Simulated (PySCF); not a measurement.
Compound: Cu(CNMe)Me, C₃H₆CuN (singlet state).
Cartesian coordinates in Å at the PBE0-D3(BJ)/def2-SVP level; atoms count from 1:
```
atom  x, y, z in Å
Cu1    0.0213   -0.0077   -1.3395
C2     0.0212   -0.0116    0.5151
N3     0.0111   -0.0111    1.6820
C4    -0.0009   -0.0104    3.0874
H5    -0.5377    0.8752    3.4577
H6     1.0288    0.0077    3.4721
H7    -0.5065   -0.9136    3.4590
C8     0.0155   -0.0045   -3.2653
H9    -1.0091   -0.0126   -3.6787
H10    0.5357   -0.8857   -3.6819
H11    0.5188    0.8889   -3.6771
```

Mulliken charges (e) from the PBE0/pcSseg-1 (pcSseg-2 on Cu) density (PySCF), one withheld:

```csv
atom,bonded to,charge
Cu1,C2 C8,+0.1189
C2,Cu1 N3,?
N3,C2 C4,-0.4576
C4,N3 H5 H6 H7,-0.0650
H5,C4,+0.1578
H6,C4,+0.1578
H7,C4,+0.1578
C8,Cu1 H9 H10 H11,-0.6222
H9,C8,+0.0910
H10,C8,+0.0911
H11,C8,+0.0909
```

(1) What is the charge on C2?

(2) Add each hydrogen's charge to the atom that carries it.

(3) Across which bond do the charges differ most?

(4) Take the bonds between elements whose Pauling electronegativities differ by more than 0.25. In how many does the more electronegative atom carry the lower charge?

(5) How much positive and how much negative charge does this set hold in all?

Results:

(1) The charges add up to the total charge, 0. The others sum to -0.2795, which leaves +0.2795 e for C2 (carbon bonded to Cu and N); the computed value is +0.2794, the difference coming from rounding.

(2) C4 +0.4084, C8 -0.3492. Atoms without hydrogen keep their charges.

(3) Cu1–C8: +0.1189 on Cu1 against -0.6222 on C8, a difference of 0.7411 e. The lower charge is on the more electronegative element of the two (Pauling values: C 2.55, Cu 1.90).

(4) In 9 of 10; it doesn't in Cu1–C2.

(5) +1.1447 e on 8 atoms and -1.1448 e on 3.

The Mulliken scheme counts on each atom the diagonal of the density matrix times the overlap matrix over that atom's basis functions. Geometry: PBE0-D3(BJ)/def2-SVP; no solvent, vibrations or thermal averaging.

The run behind these numbers computed NMR shieldings as well. Hardware: one thread of an Arm Neoverse V2, no GPU, shared host. Cost: 26 s of wall time (with the writing of density and orbital grids), 1.1 GiB resident at most.
